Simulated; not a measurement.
C3H9BSi can be A, `C=CB(C)[SiH3]`, or B, `CB/C=C/[SiH3]`.

Isolated molecules relaxed with PBE0-D4/def2-TZVP; ΔE leaves out vibrations. CBS: MP2 limit from def2 TZ/QZ plus the TZ coupled-cluster correction, frozen cores. Functionals use def2-TZVPP. B3LYP here is the variant with VWN-RPA as its local correlation; programs differ in this. Each species was taken in one conformer, which may not be the lowest.

A:

Z-matrix (Å, degrees):
```
C
B 1 1.562
H 1 1.101 2 105.9
H 1 1.093 2 115.6 3 117.9
H 1 1.094 2 113.5 3 -114.5
C 2 1.548 1 122.4 3 -105.0
Si 2 2.029 1 118.7 3 76.2
C 6 1.337 2 122.2 1 -27.6
H 6 1.089 2 120.4 1 159.7
H 7 1.492 2 113.5 1 -154.5
H 7 1.492 2 112.8 1 -31.4
H 7 1.495 2 108.4 1 86.7
H 8 1.086 6 121.5 2 5.3
H 8 1.087 6 122.5 2 -172.9
```

B:

```xyz
14

C     0.3450   -2.4012   -0.0456
B     1.1412   -1.1593   -0.5438
C     0.6116    0.2996   -0.4900
C    -0.4340    0.6800    0.2633
Si   -1.0229    2.4417    0.4326
H     0.1778   -3.0628   -0.9065
H     0.9530   -2.9975    0.6442
H    -0.6241   -2.2034    0.4161
H     2.2371   -1.3421   -1.0042
H     1.1441    1.0785   -1.0376
H    -0.9642   -0.0911    0.8242
H    -0.1933    3.3228   -0.4291
H    -0.9197    2.8885    1.8484
H    -2.4514    2.5463    0.0281
```

Question: Which isomer does CCSD(T)/CBS put lower? Give the gap. (An estimate is asked.)

Answer: Computed: B, by 16.1 kJ/mol.

Question: Give E(B) − E(A) in kJ/mol with B2PLYP, CCSD(T)/def2-TZVPP, B3LYP-D4, PBE0-D4, B3LYP, CCSD/def2-TZVPP, HF/def2-TZVPP. (Best estimate.)

Answer: the program gave: B2PLYP -18.5, CCSD(T)/def2-TZVPP -15.2, B3LYP-D4 -14.8, PBE0-D4 -9.2, B3LYP -16.9, CCSD/def2-TZVPP -16.4, HF/def2-TZVPP -25.8. None reverses the order clearly.

Largest T1 diagnostic: 0.012.

From PBE to PBE0 (25 % exact exchange), in def2-TZVPP and without D4, E(B) − E(A) moves by −3.0 kJ/mol. In def2-TZVPP, CCSD(T) changes the Hartree–Fock value by +10.6 kJ/mol (the triples alone add +1.1 kJ/mol) and MP2 changes it by +5.5 kJ/mol.

Wall-clock times of runs on species here (14 atoms): PBE0-D4/def2-TZVPP single point (2 runs), 3.4 to 6 s each; B3LYP-D4/def2-TZVPP single point (2 runs), 5.5 to 10 s each; PBE0-D4/def2-TZVP relaxation (2 runs), 59 to 63 s each; CCSD(T)/def2-TZVPP single point (2 runs), 3.4 to 4.6 min each. They ran on 4 threads of Arm Neoverse V1. The hosts were shared, so the times are rough. The program was a development build.
